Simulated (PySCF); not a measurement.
Sm(CH3)3 at several levels of theory

Computed with PySCF 2.14.0 (density fitting, no spin-orbit coupling) at the geometry relaxed with PBE0:

```xyz
13
Sm(CH3)3 (singlet in the valence; each metal's 4f electrons, 5 of them, lie in its core potential, out of spins and levels)
Sm    0.0000    0.0000    0.8683
C     2.2322    0.0013   -0.0379
H     2.3068    0.7182   -0.8789
H     3.0251    0.2883    0.6817
H     2.5168   -0.9897   -0.4422
C    -1.1172    1.9325   -0.0379
H    -1.7753    1.6387   -0.8789
H    -1.7622    2.4756    0.6817
H    -0.4013    2.6745   -0.4422
C    -1.1150   -1.9338   -0.0379
H    -0.5315   -2.3568   -0.8789
H    -1.2628   -2.7639    0.6817
H    -2.1155   -1.6848   -0.4422
```

```
level                                                 basis    state  HOMO (eV)  gap (eV)  charge on Sm1 (e)  population of f-type functions on Sm1 (polarisation alone where 4f lies in the core)  dipole about the centre of mass (D)  largest force component (eV/Å)
 PBE0     Sm lcecp-1-SVP with ECP51, C def2-SVP, H def2-SVP  singlet      -6.14      4.54               1.11                                                                                  0.04                                 4.58                            0.01
 BP86                                              the same  singlet      -5.01      2.84               0.93                                                                                  0.03                                 4.12                            0.27
 PBE0  Sm lcecp-1-TZVP with ECP51, C def2-TZVP, H def2-TZVP  singlet      -6.23      4.56               1.50                                                                                  0.04                                 4.79                            0.29
```

In the lcecp rows the 4f levels are missing from HOMO and gap, and the state counts the valence alone.

Charges are Mulliken's, which hang on the basis. The relaxation used the grid (50, 194), these runs (75, 302) or, all-electron (x2c bases, spin-free X2C Hamiltonian), (99, 590).

What does CAM-B3LYP with Sm lcecp-1-SVP with ECP51, C def2-SVP, H def2-SVP give here?

state singlet, HOMO (eV) -7.45, gap (eV) 6.43, charge on Sm1 (e) 1.09, population of f-type functions on Sm1 (polarisation alone where 4f lies in the core) 0.04, dipole about the centre of mass (D) 4.81, largest force component (eV/Å) 0.09. Time: 15 s on 2 threads of Arm Neoverse V2, on a shared host, from an already converged density.

In the first row's basis the gap widens with exact exchange: 2.8 eV for BP86 (none); 4.5 eV for PBE0 (a fixed share); 6.4 eV for CAM-B3LYP (rising or full at long range).

An lcecp potential fixes the number of 4f electrons, so in runs with it no electron can move into or out of that shell.
